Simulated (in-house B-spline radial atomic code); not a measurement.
Radial electron density of the protactinium ion Pa⁴⁺, [Rn] 5f1. Computed with a B-spline radial code for spherical atoms: scalar-relativistic (X2C) RPBE, spin-polarised, spherical fractional occupations, Fermi nucleus of rms radius 5.69952 fm.

One-electron X2C: radii and densities carry no picture-change correction, so inner-shell <1/r> comes out high (for 1s by about 2 % at Z = 33, 5 % at 54, 10 % at 75, 30 % at 118) and <r> low.

Columns: r (bohr), 4πr²n(r) (electrons per bohr), bar.

```
 0.00022    5.959 #
0.000273    7.829 ##
 0.00034    10.26 ###
0.000423    13.34 ###
0.000526    17.24 ####
0.000654    22.14 #####
0.000813    28.25 #######
 0.00101    35.76 #########
 0.00126    45.06 ###########
 0.00156    55.75 ##############
 0.00194    68.38 #################
 0.00242    82.71 ####################
   0.003    97.54 ########################
 0.00374    112.6 ############################
 0.00465    125.9 ###############################
 0.00578    135.6 #################################
 0.00719    139.8 ###################################
 0.00894    137.5 ##################################
  0.0111    129.6 ################################
  0.0138    119.7 ##############################
  0.0172    114.4 ############################
  0.0214    120.6 ##############################
  0.0266    139.9 ###################################
   0.033    164.3 #########################################
  0.0411    178.2 ############################################
  0.0511    169.7 ##########################################
  0.0635      148 #####################################
   0.079    140.1 ###################################
  0.0982    157.5 #######################################
   0.122    170.7 ##########################################
   0.152    146.3 ####################################
   0.189    109.2 ###########################
   0.235    106.9 ##########################
   0.292      122 ##############################
   0.363    104.2 ##########################
   0.452    63.85 ################
   0.562    42.19 ##########
   0.699    36.77 #########
   0.869    27.78 #######
    1.08    17.08 ####
    1.34    11.38 ###
    1.67    7.991 ##
    2.08    4.273 #
    2.58    1.476 
    3.21   0.3009 
    3.99  0.03342 
    4.97 0.001609 
    6.18 3.809e-05
```

On this grid the curve has 4 maxima, near 0.00719, 0.0411, 0.122, 0.292 bohr.

The 6p down radial function P(r) = rR(r), positive near the nucleus:

| r (bohr) | P |
| --- | --- |
| 0.000423 | 0.001023 |
| 0.000654 | 0.001826 |
| 0.00101 | 0.003301 |
| 0.00156 | 0.006062 |
| 0.00242 | 0.01132 |
| 0.00374 | 0.02104 |
| 0.00578 | 0.03857 |
| 0.00894 | 0.06821 |
| 0.0138 | 0.1117 |
| 0.0214 | 0.1593 |
| 0.033 | 0.1694 |
| 0.0511 | 0.07143 |
| 0.079 | -0.1389 |
| 0.122 | -0.2212 |
| 0.189 | 0.09755 |
| 0.292 | 0.3151 |
| 0.452 | -0.2089 |
| 0.699 | -0.4294 |
| 1.08 | 0.4163 |
| 1.67 | 0.9043 |
| 2.58 | 0.4554 |
| 3.99 | 0.06987 |
| 6.18 | 0.002048 |

The calculation behind this needed 0.22 s on one thread (processor not recorded).
